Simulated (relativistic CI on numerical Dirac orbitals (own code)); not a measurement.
Calculated at this level of theory: Dirac-Coulomb-Breit CI, separate exchange-only KLI orbitals for each configuration, model QED (radiative potential, 1s self-energy scaled to tabulated hydrogen-like ionisation energies), unscaled Slater integrals (own radial code, finite nucleus).

The strongest absorption lines from the ground level of an ion, among the configurations computed and to levels below about 19000 eV (vacuum wavelength in nm, gf): 0.06596 (0.24), 0.07646 (0.48), 0.08150 (0.23), 0.08367 (0.98), 0.08573 (0.3), 0.10042 (2.3), 0.10219 (0.11), 0.11254 (0.18).

Q: Which ion is it?
A. At⁷⁵⁺
B. Au⁶⁹⁺
C. At⁷³⁺
D. Bk⁸⁷⁺

A: A. At⁷⁵⁺ has 10 electrons and the ground level 2s²2p⁶ ¹S0; the strongest line goes to 2s²2p⁵3d ¹P°1. The pattern of lines fixes the number of electrons, and along that sequence the line energies rise steadily with the charge (about as its square where n changes within one kind of shell, about linearly where n is kept but much faster in heavy ions where fine structure, which grows about as Z⁴, sets the gap, and irregularly where shells cross), which fixes Z. Configurations outside the model, such as inner-shell arrays, can give stronger lines. At this charge energies of transitions that change n are usually good to better than 1 %, and those within a shell (Δn = 0) to a few per cent.

LS names give the leading component of a level, which can be under half, so a name can repeat, a term be missing and a line seem to break the LS rules.

The calculation behind this took 0.42 s (wall time) on one thread (processor not recorded).
